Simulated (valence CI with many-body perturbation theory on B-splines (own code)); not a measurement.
E1 transitions of No21+

Level of theory: relativistic CI+MBPT: three valence electrons over a frozen Dirac-Fock core [Xe] 4f14 5d10, a basis of 8 s, 8 p, 9 d, 9 f, 6 g, 3 h, 2 i functions for each j, with the one-electron correlation potential Σ1 (screened to all orders), the two-electron term Σ2, the three-electron term Σ3, Breit, model QED; selected single and double excitations, second order for the rest, scaled by the run's own slope (own B-spline code, finite nucleus).

No measured levels were compared; by estimate terms of the open shell hold to a few per cent of their energy, and close levels can change places; configurations with another count of f electrons can be misplaced by thousands of cm⁻¹. Core correlation moves these levels by up to 12000 cm⁻¹, and in measured spectra 5 to 20 % of such shifts remained as error; rates that hang on mixing are uncertain with them.

Lines 1 to 50 of 221 in falling wavelength, among levels below 341030 cm⁻¹, chosen from the strongest by gf and those to the six lowest levels. Wavelengths and rates use the calculated energies, so an error of 3000 cm⁻¹ moves a line at 255.3 nm by 7.7 % and its rate by three times that or more. Electric multipoles are in the length gauge, E1 and E2 with the static RPA response of the core. Weak lines are less certain than strong ones. Lines between different terms over intervals too small for the method are left out, as are lines whose strength nearly cancels. The highest levels of a list are the least certain.

Levels are named by their leading jj configuration (3d3/2^4 stands for four electrons in 3d with j = 3/2), which in mixed levels can hold well under half, so a name can repeat and another be missing. Letters in brackets count levels of one name in rising energy.

```
λ vac (nm)                       Upper                        Lower   A (s⁻¹)  log gf  Branch %
     255.3          (6s^2 6p1/2) J=1/2           (5f5/2^2 6s) J=3/2  6.67e+03   -4.88      72.1
     170.7       (5f5/2^2 5f7/2) J=1/2           (5f7/2^2 6s) J=1/2  1.44e+05   -3.90       7.5
     136.5             (5f5/2^3) J=3/2       (5f5/2 5f7/2 6s) J=1/2  1.07e+05   -3.92       1.2
     135.4   (5f5/2^2 5f7/2) J=3/2 [a]           (5f7/2^2 6s) J=3/2  1.66e+05   -3.74       2.9
     131.8          (5f5/2^2 6s) J=7/2           (5f7/2 6s^2) J=7/2  5.09e+03   -4.98      11.7
     120.3          (5f5/2^2 6s) J=9/2           (5f7/2 6s^2) J=7/2  1.05e+05   -3.64     100.0
     119.9             (5f5/2^3) J=3/2   (5f5/2 5f7/2 6s) J=3/2 [b]  2.64e+05   -3.64       3.0
     119.0             (5f5/2^3) J=9/2   (5f5/2 5f7/2 6s) J=7/2 [b]  1.42e+05   -3.52      15.7
     118.9   (5f5/2^2 5f7/2) J=5/2 [a]           (5f7/2^2 6s) J=5/2  6.52e+04   -4.08       1.6
     116.0       (5f5/2 5f7/2^2) J=1/2           (5f7/2^2 6s) J=1/2  1.05e+06   -3.37       8.1
     114.5             (5f5/2^3) J=9/2   (5f5/2 5f7/2 6s) J=9/2 [b]  1.80e+05   -3.45      20.0
     114.3   (5f5/2^2 5f7/2) J=9/2 [a]           (5f7/2^2 6s) J=7/2  2.19e+05   -3.37       8.4
     111.2      (5f5/2^2 5f7/2) J=13/2          (5f7/2^2 6s) J=11/2  1.87e+05   -3.31      26.0
     108.9   (5f5/2^2 5f7/2) J=5/2 [b]           (5f7/2^2 6s) J=3/2  4.94e+05   -3.28       6.8
     107.2          (5f5/2^2 6s) J=5/2           (5f7/2 6s^2) J=7/2  5.62e+04   -4.24       7.7
     105.6             (5f5/2^3) J=9/2   (5f5/2 5f7/2 6s) J=7/2 [a]  5.26e+04   -4.06       5.8
     104.9   (5f5/2^2 5f7/2) J=7/2 [a]           (5f7/2^2 6s) J=7/2  7.62e+04   -4.00       2.2
     104.3      (5f5/2^2 5f7/2) J=13/2          (5f7/2^2 6s) J=13/2  1.65e+05   -3.42      22.9
     104.1             (5f5/2^3) J=5/2   (5f5/2 5f7/2 6s) J=3/2 [b]  1.34e+05   -3.88       5.8
     102.6   (5f5/2^2 5f7/2) J=9/2 [a]           (5f7/2^2 6s) J=9/2  6.65e+04   -3.98       2.5
     102.5   (5f5/2^2 5f7/2) J=3/2 [a]       (5f5/2 5f7/2 6s) J=1/2  3.44e+05   -3.66       6.0
     95.67             (5f5/2^3) J=5/2   (5f5/2 5f7/2 6s) J=3/2 [a]  1.50e+05   -3.91       6.5
     95.15             (5f5/2^3) J=3/2   (5f5/2 5f7/2 6s) J=5/2 [a]  7.06e+05   -3.42       8.0
     94.91   (5f5/2^2 5f7/2) J=7/2 [a]           (5f7/2^2 6s) J=9/2  8.52e+04   -4.04       2.5
     93.57      (5f5/2^2 5f7/2) J=15/2          (5f7/2^2 6s) J=13/2  6.01e+04   -3.90      39.1
     92.85   (5f5/2^2 5f7/2) J=3/2 [a]   (5f5/2 5f7/2 6s) J=3/2 [b]  1.44e+06   -3.13      25.2
     92.61          (5f5/2^2 6s) J=7/2           (5f5/2 6s^2) J=5/2  3.84e+04   -4.40      88.3
     89.89   (5f5/2^2 5f7/2) J=5/2 [b]           (5f7/2^2 6s) J=7/2  1.12e+05   -4.09       1.5
     89.78  (5f5/2 5f7/2 6s) J=9/2 [a]           (5f7/2 6s^2) J=7/2  6.69e+05   -3.09      99.9
     89.72      (5f5/2^2 5f7/2) J=13/2  (5f5/2 5f7/2 6s) J=11/2 [b]  1.90e+05   -3.49      26.4
     89.12  (5f5/2 5f7/2^2) J=13/2 [a]          (5f7/2^2 6s) J=11/2  1.03e+06   -2.76      45.2
     89.06  (5f5/2 5f7/2 6s) J=7/2 [a]           (5f7/2 6s^2) J=7/2  2.24e+03   -5.67       0.8
     89.05   (5f5/2^2 5f7/2) J=9/2 [b]          (5f7/2^2 6s) J=11/2  9.08e+04   -3.97       2.0
     88.19   (5f5/2^2 5f7/2) J=9/2 [b]           (5f7/2^2 6s) J=7/2  1.26e+05   -3.83       2.7
     87.80   (5f5/2 5f7/2^2) J=5/2 [a]           (5f7/2^2 6s) J=3/2  1.52e+06   -2.98      24.2
     87.05       (5f5/2^2 5f7/2) J=1/2       (5f5/2 5f7/2 6s) J=1/2  6.61e+05   -3.82      34.2
     87.03   (5f5/2^2 5f7/2) J=3/2 [b]       (5f5/2 5f7/2 6s) J=1/2  7.54e+05   -3.47       9.1
     86.80  (5f5/2^2 5f7/2) J=11/2 [b]          (5f7/2^2 6s) J=13/2  7.10e+05   -3.02       6.3
     86.27   (5f5/2^2 5f7/2) J=3/2 [a]   (5f5/2 5f7/2 6s) J=5/2 [b]  2.47e+06   -2.96      43.1
     84.94   (5f5/2 5f7/2^2) J=3/2 [a]           (5f7/2^2 6s) J=5/2  2.44e+06   -2.98      27.3
     84.76   (5f5/2^2 5f7/2) J=7/2 [a]   (5f5/2 5f7/2 6s) J=5/2 [b]  3.35e+05   -3.54       9.8
     84.61  (5f5/2 5f7/2^2) J=13/2 [a]          (5f7/2^2 6s) J=13/2  7.08e+05   -2.97      31.0
     83.58  (5f5/2 5f7/2 6s) J=9/2 [b]           (5f7/2 6s^2) J=7/2  3.70e+05   -3.41      99.9
     83.54          (5f5/2^2 6s) J=3/2           (5f5/2 6s^2) J=5/2  9.41e+05   -3.40     100.0
     82.38  (5f5/2^2 5f7/2) J=11/2 [a]   (5f5/2 5f7/2 6s) J=9/2 [a]  1.58e+05   -3.72      35.0
     82.31  (5f5/2 5f7/2 6s) J=5/2 [a]           (5f7/2 6s^2) J=7/2  2.13e+04   -4.89       1.7
     81.93   (5f5/2^2 5f7/2) J=9/2 [a]   (5f5/2 5f7/2 6s) J=7/2 [b]  8.91e+05   -3.05      34.0
     81.83   (5f5/2 5f7/2^2) J=9/2 [a]           (5f7/2^2 6s) J=7/2  8.10e+05   -3.09      30.5
     81.46      (5f5/2 6s 6p1/2) J=3/2           (6s^2 6p1/2) J=1/2  2.85e+06   -2.94       0.1
     81.33      (5f5/2^2 5f7/2) J=13/2      (5f5/2 5f7/2 6s) J=13/2  9.95e+04   -3.86      13.8
```

Task: How does gf follow from A for the line at 89.05 nm?

Result: gf = 1.4992 × (2J+1)_upper × A / σ², with σ = 112291 cm⁻¹ and 2J+1 = 10: gf = 0.000108.

The calculation behind this took 2.8 min of wall time on one thread of Intel Xeon at 2.3 GHz. The host was shared with other jobs, which can slow a run.
